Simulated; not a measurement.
Computed order of ionisation of actinium. At each step one electron was removed from each of the four highest sub-shells of the ion before, moves of one valence electron (up to charge 6) and the configuration listed by NIST were tried, and the lowest configuration was kept. Calculated with a radial shooting solver on a logarithmic mesh with Libxc functionals: scalar-relativistic Kohn-Sham, PBEsol, spin-polarised, spherical densities, finite nucleus; Fermi nuclear charge, rms radius of each element as measured or else 0.836 A^(1/3) + 0.57 fm. Open shells are filled with parallel spins first.

| species | lowest configuration found | NIST configuration | margin to the next tried (eV) | IE (eV) | NIST IE (eV) | kind |
|---|---|---|---|---|---|---|
| Ac | [Rn] 6d1 7s2 | same | 0.853 | 5.268 | 5.380 | exp. |
| Ac+ | [Rn] 7s2 | same | 0.546 | 11.744 | 11.75 | semi-emp. |
| Ac2+ | [Rn] 7s1 | same | 0.440 | 17.665 | 17.44 | semi-emp. |
| Ac3+ | [Rn] | same | 21.151 | 46.662 | 45 | semi-emp. |
| Ac4+ | [Hg] 6p5 | same | 21.785 | 57.644 | 55 | theory |
| Ac5+ | [Hg] 6p4 | same | 22.667 | 68.817 | 67 | theory |
| Ac6+ | [Hg] 6p3 | same | 23.628 | 83.741 | 79 | theory |
| Ac7+ | [Hg] 6p2 | same | 20.996 | 96.018 | 99 | theory |
| Ac8+ | [Hg] 6p1 | same | 22.693 | 108.35 | 114 | theory |
| Ac9+ | [Hg] | same | 24.711 | 147.78 | 144 | theory |
| Ac10+ | [Xe] 4f14 5d10 6s1 | same | 52.142 | 163.90 | 161 | theory |
| Ac11+ | [Xe] 4f14 5d10 | same | 53.742 | 236.32 | 233 | theory |
| Ac12+ | [Xe] 4f14 5d9 | same | 98.535 | 259.54 | 255 | theory |
| Ac13+ | [Xe] 4f14 5d8 | same | 99.838 | 283.16 | 279 | theory |

Reference values: NIST Atomic Spectra Database (exp. = measured, semi-emp. = semi-empirical, theory = theoretical value adopted there). Open shells are spherical and high-spin; term and fine-structure splittings are not resolved. Spin-orbit splitting is averaged out at the scalar-relativistic level. Tried without a valid solution: [Rn] 5f1 6d1 7s1; [Rn] 5f1 7s2.

Beside tabulated values, note that scalar-relativistic runs lack spin-orbit coupling.

Run times: 15 timed runs behind this needed 0.21 to 2.8 s of wall time each (median 0.24 s), on one thread (processor not recorded).
